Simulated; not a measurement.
Problem. Species: the einsteinium ion Es12+. Configuration: [Hg] 5f(5/2: 5, 7/2: 0) 6p(1/2: 2, 3/2: 0). Calculated with a radial shooting solver on a logarithmic mesh with Libxc functionals: Dirac Kohn-Sham, PBE, spin-unpolarised, spherical densities, finite nucleus; Fermi nuclear charge, rms radius 5.85 fm (estimated from 0.836 A^(1/3) + 0.57 fm).

Spin-orbit splittings of the eigenvalues, e(l+1/2) - e(l-1/2), with zeta = 2 splitting/(2l+1) and mean radii in bohr:

shell  occ.  splitting (eV)  zeta (eV)  <r> j=l-1/2  <r> j=l+1/2
2p        6            5549       3699      0.04025      0.05148
3p        6            1303      868.6       0.1229       0.1430
3d       10           252.3      100.9       0.1227       0.1285
4p        6           352.5      235.0       0.2807       0.3191
4d       10           62.99      25.20       0.3130       0.3240
4f       14           17.41      4.976       0.3070       0.3123
5p        6           92.21      61.47       0.5923       0.6689
5d       10           14.24      5.695       0.7229       0.7467
5f        5               ?          ?       0.8986       0.9117
6p        2           23.62      15.75        1.210        1.345

Estimate the 5f splitting.

Solution. 2.692 eV (zeta = 0.7692 eV).

Time and hardware: the calculation behind this took 0.19 s (wall time) on one thread (processor not recorded).
